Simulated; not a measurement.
Coupled-cluster diagnostics for RuF₃.

Geometry of the doublet (PBE0-D4/def2-TZVP):

```csv
atom,x (Å),y (Å),z (Å)
Ru1,-0.104,0.091,0.095
F2,1.496,-0.701,0.461
F3,-0.145,-0.462,-1.642
F4,-1.247,1.072,1.086
```

In the def2 sets Ru takes a core potential; there is no spin–orbit coupling. Correlated methods freeze 3 core orbitals; core or outer-core shells of Ru are correlated, in sets that lack core-valence functions. Another isomer (quartet) lies 0.69 eV lower at PBE0-D4/def2-TZVP; other spin states weren't run for this one.

Estimate the CCSD(T) correlation energy, the shares of MP2 and (T), T1 and the reference's ⟨S²⟩ for: charge 0, doublet, own geometry in def2-TZVPP; and the rough time on 4 threads of Arm Neoverse V2 on a shared host.


| state | basis | correlation (eV) | MP2 share (%) | (T) share (%) | T1 | ⟨S²⟩ (pure) | wall time | remarks |
| --- | --- | --- | --- | --- | --- | --- | --- | --- |
| charge 0, doublet, own geometry | def2-TZVPP | -36.517 | 96.1 | 3.9 | 0.045 | 1.81 (0.75) | 4.2 min | spin-contaminated |
Customary marks for T1 are 0.02 (closed shells), 0.045 (open shells) and about 0.05 (3d metals). T1 exceeds 0.02 in 1 of 1 rows and 0.045 in 0; the higher it lies, the less the single-reference result can be trusted.
